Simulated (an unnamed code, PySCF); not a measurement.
This unnamed-code input computes a CAM-B3LYP/def2-TZVPD energy:

Unnamed-code input:
```yaml
crystal:
  periodic: [false, false, false]
  atoms:
    - {symbol: Cs, position_ang: [-0.00000000, -0.00000000, -0.69879313]}
    - {symbol: Cl, position_ang: [0.00000000, 0.00000000, 2.26080130]}
basis:
  gaussian:
    orbitals: def2-TZVPD
hamiltonian:
  xc: {name: CAM-B3LYP}
output: {forces: true}
```

Question: Write an input for the same energy in PySCF and say what it gives.

Answer: 
```python
from pyscf import gto, scf, dft

mol = gto.M(
    atom='''
    Cs   -0.00000000   -0.00000000   -0.69879313
    Cl    0.00000000    0.00000000    2.26080130
    ''',
    basis='def2-tzvpd',
    ecp='def2-tzvp',
    charge=0,
    spin=0,
    verbose=4,
)

mf = dft.RKS(mol, xc='camb3lyp').density_fit(auxbasis='def2-universal-jkfit')
mf.grids.level = 3
mf.conv_tol = 1e-9
mf.max_cycle = 100
mf.max_memory = 1500
mf.kernel()
if not mf.converged:
    mf = mf.newton()
    mf.kernel(mf.make_rdm1())
mf.analyze()
```
It gives -480.43775 Eh, and the unnamed code -480.43773 Eh, a difference of 0.02 mEh, from the treatment of integrals and grids.
